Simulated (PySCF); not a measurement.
# Does the structure fit the spectrum?

A compound C₇H₁₃FOSi gives the data below (simulated from a calculation) and was assigned the structure `C/C(C(=O)F)=C(\[SiH3])C(C)C`.

¹³C{¹H} NMR (computed): δ 194.2 (C), 167.7 (C), 120.0 (C), 37.4 (CH), 21.7 (CH3, 2C), 18.9 (CH3).

¹H NMR (400 MHz, computed): δ 4.30 (s, 3H), 4.12 (sept, 1H), 2.02 (s, 3H), 1.08 (d, 6H).

Computed data (PySCF 2.14.0 with density-fitted response routines): coordinates at the GFN2-xTB level, GIAO PBE0/pcSseg-1 shieldings. In vacuum, equivalent nuclei averaged, one conformer, no relativistic terms.

Scale: ¹H (σref 31.72), ¹³C (σref 186.93) against TMS (reference shieldings calculated alike).

Problem. Compare with the shifts computed for the proposed structure, pairing carbons in order of shift.

Solution. Atoms are numbered as in `[CH3:1]/[C:2]([C:3](=[O:4])[F:5])=[C:6](\[SiH3:7])[CH:8]([CH3:9])[CH3:10]`; H(Xn) means a hydrogen on atom n.

```tsv
atom	computed for proposal	given list	difference
C6	183.5	194.2	-10.7
C3	164.4	167.7	-3.3
C2	135.4	120.0	+15.4
C8	34.3	37.4	-3.1
C1	24.0	21.7	+2.3
C9	22.7	21.7	+1.0
C10	22.7	18.9	+3.8
```

The rms difference is 7.5 ppm and the largest +15.4 ppm at C2 (α carbon of a C=C–C=O unit). The proposal doesn't fit.

Problem. Which isomer fits?

Solution. SMILES C(/C)(=C(/[SiH3])C(=O)F)C(C)C.

1. Carbon types of the structure: 3 × C, 1 × CH, 3 × CH3, leaving 3 H on heteroatoms.
2. δC 194.2: β carbon of a C=C–C=O unit; conjugation with the carbonyl draws π density from the β position.
3. δC 167.7: carbonyl carbon.
4. δC 120.0: α carbon of a C=C–C=O unit; the olefinic region.
5. δC 18.9: allylic methyl carbon; saturated and bonded to C and H only.

Other isomers checked: CC(C)(C)/C([SiH3])=C\C(=O)F (rms 7.6 ppm).

The data come from this structure; uniqueness wasn't tested.

Splittings by ¹⁹F in the carbon and heteronuclear signals aren't shown, as no couplings were computed. Shifts are as computed. Against solution values, carbons near 30 ppm lie about +3 ppm off and those near 130 ppm about +5 ppm. Of 1211 compounds with measured shifts, 218 miss one by over three times the rms of a fit or turn the order of signals round; such compounds aren't used in these exercises. No couplings were computed; multiplicities are counted from neighbouring protons, with m where these are inequivalent, close in shift, in a saturated or five-membered ring or joined by F or P, and br s for small geminal =CH2 splittings.

Run times: 3 timed runs behind this (PBE0/pcSseg-1 NMR shielding; inputs of 23 atoms) took 46 s to 3.5 min of wall time each, on one thread of Arm Neoverse V1 or Arm Neoverse V2 (where recorded). Some hosts were shared with other jobs.
